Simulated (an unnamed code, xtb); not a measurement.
# Relative energy of two structures of CH6B2Zn

We compare a, a singlet given by its coordinates, with b, a singlet given by its coordinates. Both are isolated molecules in the gas phase, relaxed with PBE-D3(BJ)/def2-SVP.

a (Å):

```yaml
atoms:
  - { symbol: C, position_ang: [0.1288, -0.1834, 0.6379] }
  - { symbol: B, position_ang: [-1.0426, -0.9999, 1.1408] }
  - { symbol: B, position_ang: [-0.0631, 0.1997, -0.8140] }
  - { symbol: Zn, position_ang: [-1.3766, 1.2805, 0.7820] }
  - { symbol: H, position_ang: [-0.9737, -1.9387, 1.9087] }
  - { symbol: H, position_ang: [-2.1943, -0.6947, 0.7709] }
  - { symbol: H, position_ang: [1.1345, -0.2955, 1.0730] }
  - { symbol: H, position_ang: [0.8120, 0.2484, -1.6552] }
  - { symbol: H, position_ang: [-1.2026, 0.5198, -1.2084] }
  - { symbol: H, position_ang: [-2.3094, 2.4733, 1.0465] }
```

Close contacts (Å): C1–B2 1.51, C1–B3 1.51, C1–Zn4 2.10, B2–Zn4 2.33, B3–Zn4 2.33, C1–H7 1.10, B2–H5 1.21, B2–H6 1.25, B3–H8 1.21, B3–H9 1.25, Zn4–H6 2.14, Zn4–H9 2.14, Zn4–H10 1.54.

b (Å):

```xyz
10

C     0.3552    2.1140    1.3476
B    -0.6681    1.3622    2.2868
B     0.0789    1.1087    0.1613
Zn   -1.4436   -0.3147    1.0053
H     0.0287    3.1427    1.1103
H    -1.8296    1.7464    2.3664
H    -0.2743    0.4977    3.0618
H     1.3933    2.0474    1.7205
H     0.8022    0.1323   -0.0015
H    -0.7531    1.3810   -0.6971
```

Close contacts (Å): C1–B2 1.58, C1–B3 1.58, B2–Zn4 2.25, B3–Zn4 2.25, C1–H5 1.11, C1–H8 1.11, B2–H6 1.23, B2–H7 1.23, B3–H9 1.23, B3–H10 1.23.

Which of the two would you expect CCSD(T)/def2-SVP + ΔMP2/def2-TZVPP electronic energies to favour?

Not settled: CCSD(T)/def2-SVP + ΔMP2/def2-TZVPP gives E(b) − E(a) = −0.052 eV, but this leans on the basis-set step: CCSD(T) alone gives +0.143 eV.

The same difference at several levels:

| level | geometry | E(b) − E(a) (eV) | departure from the last row (eV) | job, with rough time for the two |
| --- | --- | --- | --- | --- |
| GFN2-xTB | GFN2-xTB | −0.899 | −0.847 | optimisation |
| HF/STO-3G | GFN2-xTB | −1.906 | −1.854 | single point, 2.7 s |
| r2SCAN-D4/def2-SVP | GFN2-xTB | +0.003 | +0.055 | single point, 4.5 s |
| PBE-D3(BJ)/def2-SVP | PBE-D3(BJ)/def2-SVP | −0.268 | −0.216 | optimisation, 29 s |
| HF/def2-SVP | PBE-D3(BJ)/def2-SVP | +0.568 | +0.620 | part of the CCSD(T) run |
| MP2/def2-SVP | PBE-D3(BJ)/def2-SVP | +0.196 | +0.248 | part of the CCSD(T) run |
| CCSD(T)/def2-SVP | PBE-D3(BJ)/def2-SVP | +0.143 | +0.195 | single point |
| CCSD(T)/def2-SVP + ΔMP2/def2-TZVPP | PBE-D3(BJ)/def2-SVP | −0.052 |  | single point, 39 s |

HF/def2-SVP, MP2/def2-SVP, CCSD(T)/def2-SVP put the two in the other order. r2SCAN-D4/def2-SVP finds them nearly level. The largest departure from CCSD(T)/def2-SVP + ΔMP2/def2-TZVPP is that of HF/STO-3G, 1.854 eV. The last row adds to CCSD(T) the change of the MP2 difference between the two basis sets, here −0.195 eV, a large step that makes the value less sure.

With harmonic frequencies from PBE-D3(BJ)/def2-SVP (ideal gas, rigid rotor, one conformer each, 298.15 K, 1 atm): the zero-point term adds +0.097 eV; ΔH is +0.038 and ΔG +0.056 eV.

The correlated steps freeze 8 core orbitals; the last core shell of Zn is correlated, in a basis made for valence electrons. Codes used: unnamed code, xtb 6.7.1; the last row on 2 threads of Arm Neoverse V1 on a shared host.
